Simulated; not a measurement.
Species: Fl. Configuration: [Rn] 5f14 6d10 7s2 7p2 (a chosen configuration; the ground configuration is not known). Calculated with a radial shooting solver on a logarithmic mesh with Libxc functionals: Dirac Kohn-Sham, LDA (Slater exchange, Perdew-Zunger correlation), spin-unpolarised, spherical densities, point nucleus; open shells fill j = l - 1/2 first.

Radial electron density D(r) = 4 pi r^2 rho(r):

```
   r/bohr * D(r) (the largest magnitude, 237, reaches the edge; | marks zero)
 0.001004 |                    *
 0.001187 |                       *
 0.001404 |                          *
 0.001648 |                              *
 0.001949 |                                  *
 0.002306 |                                      *
 0.002706 |                                         *
 0.003201 |                                            *
 0.003787 |                                               *
 0.004444 |                                                *
 0.005257 |                                                 *
 0.006219 |                                                *
 0.007298 |                                              *
 0.008633 |                                            *
  0.01021 |                                         *
  0.01198 |                                        *
  0.01418 |                                        *
  0.01677 |                                          *
  0.01968 |                                              *
  0.02328 |                                                  *
  0.02754 |                                                     *
  0.03232 |                                                    *
  0.03823 |                                                 *
  0.04522 |                                             *
  0.05307 |                                            *
  0.06277 |                                              *
  0.07426 |                                                    *
  0.08714 |                                                      *
   0.1031 |                                                  *
   0.1219 |                                          *
   0.1431 |                                      *
   0.1693 |                                       *
   0.2002 |                                          *
    0.235 |                                       *
    0.278 |                              *
   0.3288 |                    *
   0.3859 |                 *
   0.4565 |                 *
     0.54 |                *
   0.6337 |             *
   0.7496 |         *
   0.8867 |      *
    1.041 |     *
    1.231 |   *
    1.456 |  *
    1.709 | *
    2.021 |*
    2.391 |*
    2.806 |*
    3.319 *
    3.927 *
    4.608 *
    5.451 *
    6.448 *
    7.567 *
    8.951 *
    10.59 *
```

D(r) has 5 maxima, at r = 0.00513, 0.0296, 0.0864, 0.205, 0.468 bohr, and minima at 0.0130, 0.0522, 0.149, 0.402 bohr, inside which lie 2.29, 10.48, 30.25, 63.77 electrons.

Time and hardware: the calculation behind this took 0.28 s on one thread (processor not recorded).
